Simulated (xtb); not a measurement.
xtb input:

```bash
xtb mol.xyz --gfn 2 --ohess tight --chrg 1 --uhf 0
```
mol.xyz:
```
14

C     -1.07283916    -0.84551047    -0.45002509
C      0.16061480     0.03535763    -0.43751301
C      1.44204283    -0.71396027     0.01164984
C     -0.06969627     1.24057967     0.48473601
O     -1.06702426     1.48043756     1.12999696
H     -1.28982792    -1.27728053     0.57755154
H     -1.98137150    -0.33829168    -0.78422885
H     -0.92875387    -1.68684385    -1.10583519
H      0.33600277     0.50047831    -1.44844335
H      1.63634347    -1.51485916    -0.68518201
H      2.28183377    -0.02975260     0.03824027
H      1.30460910    -1.11945969     1.06528370
H      0.83010337     1.96258316     0.61191921
H     -1.51495232     2.34982453     0.87817953
```

Task: Which total energy does the run end on?

Result: -16.73771 Eh (GFN2-xTB).
